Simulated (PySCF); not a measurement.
The PySCF input:
```python
from pyscf import gto, scf, dft

mol = gto.Mole()
mol.atom = '''
    B     0.038355    0.033982   -0.036347
    H    -1.141578   -0.198394   -0.056541
    H     0.199518   -0.636252    0.949281
    H     0.750286    0.664737   -0.711005
'''
mol.basis = '6-31g**'
mol.charge = 2
mol.spin = 2
mol.verbose = 3
mol.build()

mf = dft.UKS(mol)
mf.xc = 'pbe0'
mf.kernel()
```

Give the number of basis functions at the level PBE0/6-31G** in PySCF.

29

Estimate the Mulliken (on the basis functions themselves) charges in atom order that PBE0/6-31G** returns for this input.

B1 0.63, H2 0.46, H3 0.46, H4 0.46

Estimate the <S^2> that PBE0/6-31G** returns for this input.

2.005

These values belong to the state on which the SCF converged, which isn't shown to be the lowest.
